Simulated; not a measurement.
Geometry optimisation, DFT PBE, scalar-relativistic, plane waves, PAW.

input.yaml

```yaml
crystal:
  lattice:
    - [7.573114, 0.0, 0.0]
    - [3.786557, 6.558509, 0.0]
    - [0.0, 0.0, 17.776426]
  atoms:
    - { symbol: H, position: [0.1111111, 0.11111111, 0.05625428] }
    - { symbol: H, position: [0.44444442, 0.11111111, 0.05625428] }
    - { symbol: H, position: [0.77777774, 0.11111111, 0.05625428] }
    - { symbol: H, position: [0.1111111, 0.44444443, 0.05625428] }
    - { symbol: H, position: [0.44444442, 0.44444443, 0.05625428] }
    - { symbol: H, position: [0.77777774, 0.44444443, 0.05625428] }
    - { symbol: H, position: [0.1111111, 0.77777775, 0.05625428] }
    - { symbol: H, position: [0.44444442, 0.77777775, 0.05625428] }
    - { symbol: H, position: [0.77777773, 0.77777775, 0.05625428] }
    - { symbol: C, position: [0.1111111, 0.11111111, 0.11813398] }
    - { symbol: C, position: [0.44444442, 0.11111111, 0.11813398] }
    - { symbol: C, position: [0.77777774, 0.11111111, 0.11813398] }
    - { symbol: C, position: [0.1111111, 0.44444443, 0.11813398] }
    - { symbol: C, position: [0.44444442, 0.44444443, 0.11813398] }
    - { symbol: C, position: [0.77777774, 0.44444443, 0.11813398] }
    - { symbol: C, position: [0.1111111, 0.77777775, 0.11813398] }
    - { symbol: C, position: [0.44444442, 0.77777775, 0.11813398] }
    - { symbol: C, position: [0.77777773, 0.77777775, 0.11813398] }
    - { symbol: C, position: [-0.11111111, 0.22222221, 0.14712097] }
    - { symbol: C, position: [0.22222221, 0.22222221, 0.14712097] }
    - { symbol: C, position: [0.55555553, 0.22222221, 0.14712097] }
    - { symbol: C, position: [-0.11111111, 0.55555554, 0.14712097] }
    - { symbol: C, position: [0.22222221, 0.55555554, 0.14712097] }
    - { symbol: C, position: [0.55555552, 0.55555554, 0.14712097] }
    - { symbol: C, position: [-0.11111111, 0.88888886, 0.14712097] }
    - { symbol: C, position: [0.2222222, 0.88888886, 0.14712097] }
    - { symbol: C, position: [0.55555552, 0.88888886, 0.14712097] }
    - { symbol: C, position: [-0.11111111, 0.22222221, 0.23408195] }
    - { symbol: C, position: [0.22222221, 0.22222221, 0.23408195] }
    - { symbol: C, position: [0.55555553, 0.22222221, 0.23408195] }
    - { symbol: C, position: [-0.11111111, 0.55555554, 0.23408195] }
    - { symbol: C, position: [0.22222221, 0.55555554, 0.23408195] }
    - { symbol: C, position: [0.55555552, 0.55555554, 0.23408195] }
    - { symbol: C, position: [-0.11111111, 0.88888886, 0.23408195] }
    - { symbol: C, position: [0.2222222, 0.88888886, 0.23408195] }
    - { symbol: C, position: [0.55555552, 0.88888886, 0.23408195] }
    - { symbol: C, position: [0.0, 0.0, 0.26306894] }
    - { symbol: C, position: [0.33333332, 0.0, 0.26306894] }
    - { symbol: C, position: [0.66666663, 0.0, 0.26306894] }
    - { symbol: C, position: [0.0, 0.33333332, 0.26306894] }
    - { symbol: C, position: [0.33333331, 0.33333332, 0.26306894] }
    - { symbol: C, position: [0.66666663, 0.33333332, 0.26306894] }
    - { symbol: C, position: [-1.0e-08, 0.66666664, 0.26306894] }
    - { symbol: C, position: [0.33333331, 0.66666664, 0.26306894] }
    - { symbol: C, position: [0.66666663, 0.66666664, 0.26306894] }
    - { symbol: H, position: [0.33333332, 0.0, 0.32494865] }
    - { symbol: H, position: [0.66666663, 0.0, 0.32494865] }
    - { symbol: H, position: [0.0, 0.33333332, 0.32494865] }
    - { symbol: H, position: [0.33333331, 0.33333332, 0.32494865] }
    - { symbol: H, position: [0.66666663, 0.33333332, 0.32494865] }
    - { symbol: H, position: [-1.0e-08, 0.66666664, 0.32494865] }
    - { symbol: H, position: [0.33333331, 0.66666664, 0.32494865] }
    - { symbol: H, position: [0.66666663, 0.66666664, 0.32494865] }
    - { symbol: H, position: [0.55555552, 0.55555554, 0.30750982] }
basis:
  ecutwfc: 420.0
kpoints:
  mp_grid: { grid: [2, 2, 1] }
hamiltonian:
  xc: pbe
  pseudopotentials: { kind: paw, paw: { folder: soft_1 } }
scf:
  occupations: { method: gaussian, width: 0.05 }
  lower_state_search: "off"
relax:
  f_tol: 0.03
  max_steps: 60
  adjacent_minimum: "off"
  constraints:
    - { sites: [0, 1, 2, 3, 4, 5, 6, 7, 8, 9, 10, 11, 12, 13, 14, 15, 16, 17, 18, 19, 20, 21, 22, 23, 24, 25, 26] }
```

Launched with:

```bash
$ dft run input.yaml --threads 2 --pin off --max-ram 5120MiB --backend cpu --events-out ev --progress --plain --runs-dir out
```

Q: Where does it end, and by what steps?

A: It converged. Limits of this set-up: thin slab, slab without dipole correction, open-shell adsorbate without spin, a typed lattice constant that wasn't relaxed here. After 9 steps the energy has fallen by 0.878 eV; H54 moved furthest, 0.75 Å.

| step | energy less start (eV) | largest force component (eV/Å) | accepted |
| --- | --- | --- | --- |
| 0 | 0.0000 | 1.522 | yes |
| 1 | -0.3632 | 0.758 | yes |
| 2 | -0.4299 | 0.687 | yes |
| 3 | -0.4854 | 0.791 | yes |
| 4 | -0.6613 | 0.685 | yes |
| 5 | -0.7880 | 0.796 | yes |
| 6 | -0.8683 | 0.303 | yes |
| 7 | -0.8642 | 0.310 | no |
| 8 | -0.8768 | 0.076 | yes |
| 9 | -0.8777 | 0.026 | yes |

```xyz
54
Lattice="7.5731 0.0000 0.0000 3.7866 6.5585 0.0000 0.0000 0.0000 17.7764" Properties=species:S:1:pos:R:3
H 1.262 0.729 1.000
H 3.787 0.729 1.000
H 6.311 0.729 1.000
H 2.524 2.915 1.000
H 5.049 2.915 1.000
H 7.573 2.915 1.000
H 3.787 5.101 1.000
H 6.311 5.101 1.000
H 8.835 5.101 1.000
C 1.262 0.729 2.100
C 3.787 0.729 2.100
C 6.311 0.729 2.100
C 2.524 2.915 2.100
C 5.049 2.915 2.100
C 7.573 2.915 2.100
C 3.787 5.101 2.100
C 6.311 5.101 2.100
C 8.835 5.101 2.100
C 0.000 1.457 2.615
C 2.524 1.457 2.615
C 5.049 1.457 2.615
C 1.262 3.644 2.615
C 3.787 3.644 2.615
C 6.311 3.644 2.615
C 2.524 5.830 2.615
C 5.049 5.830 2.615
C 7.573 5.830 2.615
C 0.026 1.421 4.176
C 2.527 1.459 4.169
C 5.047 1.442 4.165
C 1.271 3.642 4.164
C 3.772 3.650 4.165
C 6.364 3.674 4.158
C 2.548 5.844 4.181
C 5.030 5.871 4.176
C 7.576 5.839 4.164
C 0.001 0.001 4.706
C 2.527 0.004 4.660
C 5.054 -0.010 4.655
C 1.267 2.187 4.660
C 3.791 2.189 4.658
C 6.331 2.098 4.681
C 2.518 4.382 4.655
C 4.982 4.434 4.681
C 7.599 4.387 4.662
H 2.510 0.005 5.766
H 5.065 -0.006 5.762
H 1.259 2.171 5.766
H 3.785 2.185 5.767
H 6.376 2.014 5.793
H 2.527 4.390 5.762
H 4.932 4.515 5.793
H 7.602 4.389 5.769
H 5.740 3.314 5.114
```

Whether the end is a true minimum wasn't checked by a vibrational analysis.

The run took 94 s on 2 threads of Arm Neoverse V1, with other jobs on the host, peak memory 1.6 GiB.
